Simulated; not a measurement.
All-electron atom: P2+ in [Ne] 3s1 3p1 3d1 (not the ground configuration). Method: scalar-relativistic Kohn-Sham, r2SCAN, spin-polarised, spherical densities, finite nucleus; open shells are filled with parallel spins first; meta-GGA in the generalised Kohn-Sham scheme; Fermi nuclear charge, rms radius 3.1889 fm; computed with a radial shooting solver on a logarithmic mesh with Libxc functionals.

Local quantities along the radius. ELF = 1/(1 + alpha^2) is the electron localisation function; alpha = (tau - tau_W)/tau_unif compares the Pauli kinetic energy density with that of the uniform gas (summed over spins); 4 pi r^2 rho is in e/bohr; s = |grad rho|/(2 (3 pi^2)^(1/3) rho^(4/3)) is the reduced gradient. tau is taken from the large components.

r (bohr),ELF,alpha,4 pi r^2 rho,s
0.007978,1.000,0.01110,1.415,0.4205
0.01022,1.000,0.01211,2.166,0.4258
0.0131,1.000,0.01358,3.253,0.4346
0.01679,1.000,0.01576,4.770,0.4479
0.02169,1.000,0.01927,6.856,0.4674
0.02779,0.999,0.02478,9.358,0.4937
0.03561,0.999,0.03427,12.15,0.5299
0.04563,0.997,0.05195,14.80,0.5794
0.05848,0.992,0.08825,16.65,0.6468
0.07494,0.971,0.1714,17.03,0.7352
0.09603,0.873,0.3806,15.65,0.8361
0.124,0.540,0.9227,13.07,0.8930
0.159,0.246,1.750,11.07,0.7517
0.2037,0.251,1.726,11.16,0.4350
0.261,0.521,0.9598,13.36,0.2920
0.3345,0.775,0.5384,15.63,0.3595
0.4286,0.860,0.4035,15.29,0.5142
0.5493,0.849,0.4212,11.63,0.7435
0.7096,0.657,0.7230,6.492,1.096
0.9093,0.189,2.074,2.991,1.360
1.165,0.191,2.055,1.810,0.8077
1.493,0.593,0.8291,1.769,0.5417
1.913,0.638,0.7532,1.556,0.8293
2.452,0.424,1.164,0.9659,1.316
3.142,0.150,2.376,0.4183,2.075
4.059,0.032,5.508,0.1251,3.496
5.201,0.005,13.84,0.02626,6.788
6.665,0.000,48.18,0.003099,16.55
8.541,0.000,287.0,0.0001631,53.22

On this mesh the ELF has minima near r = 0.18, 1.0 bohr, which separate the shells, and maxima near 0.49 (0.87), 1.7 (0.66).

Self-consistent cycle (total energy in hartree, residual of the potential): 1: -339.134840, 3e+00; 2: -339.860105, 2e+00; 3: -340.241879, 2e-01; 4: -340.244543, 3e-02; 5: -340.244809, 6e-03; 6: -340.244826, 8e-04; 7: -340.244827, 3e-04; 8: -340.244826, 1e-04; 9: -340.244826, 7e-05; 10: -340.244826, 3e-05; 11: -340.244826, 4e-06; 12: -340.244826, 5e-06; 13: -340.244826, 1e-06.

Time and hardware: the run behind this took 0.16 s of wall time on one thread (processor not recorded).
